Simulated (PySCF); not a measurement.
Several orderings of computed values.

All species are isolated and taken at one optimised geometry, non-relativistic unless stated. Electronic properties by PySCF.

The conformers computed, where there is a choice (atom-mapped SMILES and torsion angles):
- `[CH3:1][S:2][AlH2-:3][S+:4]([CH3:5])[CH3:6]`: C1–S2–Al3–S4 100°, S2–Al3–S4–C5 -49°
- `[CH2:1]=[CH:2][Ge@H:3]([CH3:4])[CH2:5][Cl:6]`: C1–C2–Ge3–C4 -5°, C2–Ge3–C5–Cl6 -58°
- `[CH3:1][CH:2]([CH3:3])[O:4][CH2:5][C:6]([F:7])([F:8])[F:9]`: C1–C2–O4–C5 -122°, C2–O4–C5–C6 -77°, O4–C5–C6–F7 -50°
- `[PH3+:1][SiH2:2][SH:3]`: H–S3–Si2–P1 89°

The conformers of `CC[C@H]1CCOB(O)O1` aren't listed.

Question: Rank by HOMO energy, lowest first (CAM-B3LYP/def2-SVPD at PBE0-D3(BJ)/def2-SVP geometries).
A. `C=[CH][Ge@H]([CH3])[CH2]Cl`
B. `C[S][AlH2-][S+](C)C`
C. `N#[C][Cu]<-[PH3]`
D. `O1CC[C@@H](OB1O)CC`
E. `CC(C)OCC(F)(F)F`
F. `[PH3+][SiH2]S`
G. `C1[C@@H](C#C)[C@]21C[C@@H]2F`

Answer: F (-13.68 eV), D (-9.72 eV), E (-9.48 eV), C (-9.24 eV), A (-9.00 eV), G (-8.68 eV), B (-7.68 eV).

Question: Rank by lowest singlet excitation, highest first (TDDFT CAM-B3LYP/def2-SVPD at PBE0-D3(BJ)/def2-SVP geometries).
A. `[C@@H]1(C[C@]12C[C@H]2C#C)F`
B. `C=[CH][Ge@H]([CH3])[CH2]Cl`
C. `N#[C][Cu]<-[PH3]`
D. `CC(C)OCC(F)(F)F`

Answer: D (7.70 eV), B (6.58 eV), A (6.22 eV), C (5.30 eV).

By how much do the two ends of that ranking differ?

By 2.40 eV, between `CC(C)OCC(F)(F)F` and `N#[C][Cu]<-[PH3]`.

Question: Rank by HOMO–LUMO gap, highest first (CAM-B3LYP/def2-SVPD at PBE0-D3(BJ)/def2-SVP geometries).
A. `CC[C@H]1CCOB(O)O1`
B. `C=[CH][Ge@H]([CH3])[CH2]Cl`
C. `C#C[C@@H]1C[C@]12C[C@@H]2F`
D. `[PH3+][SiH2]S`
E. `CC(C)OCC(F)(F)F`

Answer: E (10.68 eV), A (10.54 eV), C (9.95 eV), B (9.66 eV), D (9.22 eV).

Question: Rank by electronic spatial extent ⟨r²⟩ about the centre of nuclear charge, highest first (CAM-B3LYP/def2-SVPD at PBE0-D3(BJ)/def2-SVP geometries).
A. `C=[CH][Ge@H]([CH3])[CH2]Cl`
B. `C[S][AlH2-][S+](C)C`
C. `CC(OCC(F)(F)F)C`
D. `N#[C][Cu]<-[PH3]`
E. `C#C[C@@H]1C[C@]12C[C@@H]2F`
F. `[PH3+][SiH2]S`

Answer: C (1355 bohr²), B (1331 bohr²), A (1245 bohr²), E (988 bohr²), D (764 bohr²), F (611 bohr²).

Question: Rank by dipole moment, lowest first (CAM-B3LYP/def2-SVPD at PBE0-D3(BJ)/def2-SVP geometries).
A. `C#C[C@@H]1C[C@]12C[C@@H]2F`
B. `CC(C)OCC(F)(F)F`
C. `N#[C][Cu]<-[PH3]`
D. `C[S][AlH2-][S+](C)C`
E. `C=[CH][Ge@H]([CH3])[CH2]Cl`

Answer: A (1.97 D), B (2.15 D), E (2.38 D), D (4.37 D), C (10.49 D).

Question: Rank by static isotropic polarisability, highest first (CAM-B3LYP/def2-SVPD at PBE0-D3(BJ)/def2-SVP geometries).
A. `CC(C)OCC(F)(F)F`
B. `N#[C][Cu]<-[PH3]`
C. `C=[CH][Ge@H]([CH3])[CH2]Cl`
D. `CC[C@H]1CCOB(O)O1`
E. `C[S][AlH2-][S+](C)C`
F. `C1[C@@]2([C@H](C2)F)[C@@H]1C#C`

Answer: E (110.5 au), C (93.4 au), D (81.5 au), F (78.1 au), A (69.2 au), B (62.9 au).

Give the two extremes of that set as polarisability volumes in Å³.

`N#[C][Cu]<-[PH3]`: 9.32 Å³; `C[S][AlH2-][S+](C)C`: 16.38 Å³.

Timing: 7 timed runs behind this (TDDFT CAM-B3LYP/def2-SVPD; inputs of 7 to 20 atoms) took 25 s to 20 min of wall time each (median 3.1 min), on one thread of Intel Xeon at 2.7 GHz (where recorded). Some hosts were shared with other jobs, which can slow a run.
